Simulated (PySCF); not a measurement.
C4H16Al2N2, singlet, geometry from GFN2-xTB (such geometries of metal compounds can be far from the true shape); CCSD(T)/STO-3G (PySCF).

Here is a job for PySCF.
```python
from pyscf import gto, scf, cc

mol = gto.Mole()
mol.atom = '''
    Al    1.41999425   -0.02261340   -0.00045873
    Al   -1.41999376    0.02261442    0.00124696
    N     0.02183753    1.37092001    0.00856248
    H     0.03125546    1.99269043   -0.79727496
    H     0.03199127    1.97767975    0.82587488
    C     2.29981865   -0.03430635    1.78384906
    H     2.93402873   -0.91561744    1.92127778
    H     1.60313821   -0.02211417    2.62896166
    H     2.96177468    0.82671796    1.91901442
    C     2.27213763   -0.03851841   -1.79793000
    H     2.90380829   -0.92021690   -1.94420669
    H     2.93155613    0.82223706   -1.94647020
    H     1.56088360   -0.02827392   -2.63079715
    N    -0.02182468   -1.37089334    0.01212420
    H    -0.03224267   -1.99473936   -0.79209514
    H    -0.03096214   -1.97554378    0.83101026
    C    -2.29760094    0.03890920    1.78661025
    H    -2.95938717   -0.82176269    1.92481735
    H    -2.93164122    0.92057270    1.92255399
    H    -1.59987118    0.02889489    2.63088537
    C    -2.27436942    0.03388634   -1.79519938
    H    -2.93397056   -0.82724819   -1.94070053
    H    -1.56415056    0.02149337   -2.62892027
    H    -2.90622272    0.91520577   -1.94296405
'''
mol.basis = 'sto-3g'
mol.verbose = 4
mol.build()

mf = scf.RHF(mol)
mf.kernel()

mycc = cc.CCSD(mf)
mycc.kernel()
et = mycc.ccsd_t()
print('E(CCSD(T)) = %.10f' % (mycc.e_tot + et))
```

Task: What does PySCF print? Leave out banner, timings and long lists.

Result: 
```
PySCF version 2.14.0

[INPUT] verbose = 4
[INPUT] num. atoms = 24
[INPUT] num. electrons = 80
[INPUT] charge = 0
[INPUT] spin (= nelec alpha-beta = 2S) = 0
[INPUT] symmetry False subgroup None
[INPUT] Mole.unit = angstrom
[INPUT] Symbol           X                Y                Z      unit          X                Y                Z       unit  Magmom
[...]
nuclear repulsion = 546.266087466492
number of shells = 44
number of NR pGTOs = 192
number of NR cGTOs = 64
basis = sto-3g
ecp = {}

******** <class 'pyscf.scf.hf.RHF'> ********
method = RHF
initial guess = minao
damping factor = 0
level_shift factor = 0
DIIS = <class 'pyscf.scf.diis.CDIIS'>
diis_start_cycle = 1
diis_space = 8
diis_damp = 0
SCF conv_tol = 1e-09
SCF conv_tol_grad = None
SCF max_cycles = 50
direct_scf = True
direct_scf_tol = 1e-13
Set gradient conv threshold to 3.16228e-05
Initial guess from minao.
init E= -744.870652361806
[...]
cycle= 1 E= -744.662604947862  delta_E= 0.208  |g|= 0.495  |ddm|= 5.41
[...]
cycle= 2 E= -744.753483405709  delta_E= -0.0909  |g|= 0.118  |ddm|= 0.848
[...]
cycle= 3 E= -744.75888779619  delta_E= -0.0054  |g|= 0.0301  |ddm|= 0.196
[...]
cycle= 4 E= -744.759301009671  delta_E= -0.000413  |g|= 0.00375  |ddm|= 0.0629
[...]
cycle= 5 E= -744.759307516599  delta_E= -6.51e-06  |g|= 0.000748  |ddm|= 0.0083
[...]
cycle= 6 E= -744.759307742617  delta_E= -2.26e-07  |g|= 0.000143  |ddm|= 0.00126
[...]
cycle= 7 E= -744.759307755182  delta_E= -1.26e-08  |g|= 2.72e-05  |ddm|= 0.000359
[...]
cycle= 8 E= -744.759307755632  delta_E= -4.5e-10  |g|= 2.63e-06  |ddm|= 6.99e-05
[...]
Extra cycle  E= -744.759307755637  delta_E= -5.23e-12  |g|= 8.17e-07  |ddm|= 4.95e-06
converged SCF energy = -744.759307755637

******** <class 'pyscf.cc.ccsd.CCSD'> ********
CC2 = 0
CCSD nocc = 40, nmo = 64
max_cycle = 50
direct = 0
conv_tol = 1e-07
conv_tol_normt = 1e-05
diis_space = 6
diis_start_cycle = 0
diis_start_energy_diff = 1e+09
Init t2, MP2 energy = -745.146601465246  E_corr(MP2) -0.387293709609405
Init E_corr(CCSD) = -0.387293709609726
cycle = 1  E_corr(CCSD) = -0.457950102771595  dE = -0.0706563932  norm(t1,t2) = 0.077093
cycle = 2  E_corr(CCSD) = -0.481833365476881  dE = -0.0238832627  norm(t1,t2) = 0.0270738
cycle = 3  E_corr(CCSD) = -0.495238370073535  dE = -0.0134050046  norm(t1,t2) = 0.0107901
cycle = 4  E_corr(CCSD) = -0.495670764313559  dE = -0.00043239424  norm(t1,t2) = 0.00143839
cycle = 5  E_corr(CCSD) = -0.495678299349803  dE = -7.53503624e-06  norm(t1,t2) = 0.000469439
cycle = 6  E_corr(CCSD) = -0.49567884275413  dE = -5.43404327e-07  norm(t1,t2) = 7.20446e-05
cycle = 7  E_corr(CCSD) = -0.49567914788057  dE = -3.0512644e-07  norm(t1,t2) = 1.98572e-05
cycle = 8  E_corr(CCSD) = -0.49567969461219  dE = -5.46731619e-07  norm(t1,t2) = 4.96658e-06
cycle = 9  E_corr(CCSD) = -0.49567980282713  dE = -1.0821494e-07  norm(t1,t2) = 1.73025e-06
cycle = 10  E_corr(CCSD) = -0.495679820523119  dE = -1.76959889e-08  norm(t1,t2) = 4.25833e-07
CCSD converged
E(CCSD) = -745.2549875761601  E_corr = -0.495679820523119
CCSD(T) correction = -0.00543233119843326
E(CCSD(T)) = -745.2604199074
```
